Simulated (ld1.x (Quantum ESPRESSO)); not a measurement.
**Pseudopotential generation for polonium (Po): PAW, PBE, scalar-relativistic.**

```json
{
 "Element": "polonium",
 "Generator": "ld1.x (Quantum ESPRESSO) 7.5",
 "Type": "PAW",
 "Functional": "PBE",
 "Relativity": "scalar-relativistic",
 "Frozen core": "[Xe] 4f14 5d10",
 "Valence charge": "6",
 "Reference configuration": "6s1.75 6p4.25",
 "Partial waves": "6s (bound): rcut 1.25, rcutus 1.50 bohr; 6s channel at 0.35 Ry: rcut 1.25, rcutus 1.50 bohr; 6p (bound): rcut 2.05, rcutus 2.50 bohr; 6p channel at 0.15 Ry: rcut 2.05, rcutus 2.50 bohr; 6d channel at 0.5 Ry: rcut 1.65, rcutus 1.80 bohr; 6d channel at 2.95 Ry: rcut 1.65, rcutus 1.80 bohr",
 "Local potential": "all-electron potential smoothed inside 1.70 bohr (lloc = -1)",
 "Core correction": "Bessel-smoothed model core inside 0.90 bohr",
 "Augmentation charge": "PSQ, radius 1.25 bohr"
}
```

All-electron outer shells of the reference configuration (PBE, scalar-relativistic, ld1.x):

```
shell  level (eV)  outermost node (bohr)  outermost maximum (bohr)
   5p     -106.62                   0.47                      0.83
   5d      -33.63                   0.50                      0.99
   6s      -17.16                   0.96                      1.79
   6p       -5.79                   1.11                      2.30
```

Question: Is a potential produced?

Answer: No. ld1.x (Quantum ESPRESSO) 7.5 stopped with "new_paw_hamiltonian: negative rho": the spherical valence density built from the smooth waves and the augmentation charge turned negative at some radius.

Run time: the calculation behind this lasted 0.19 s of wall time on one thread (processor not recorded).
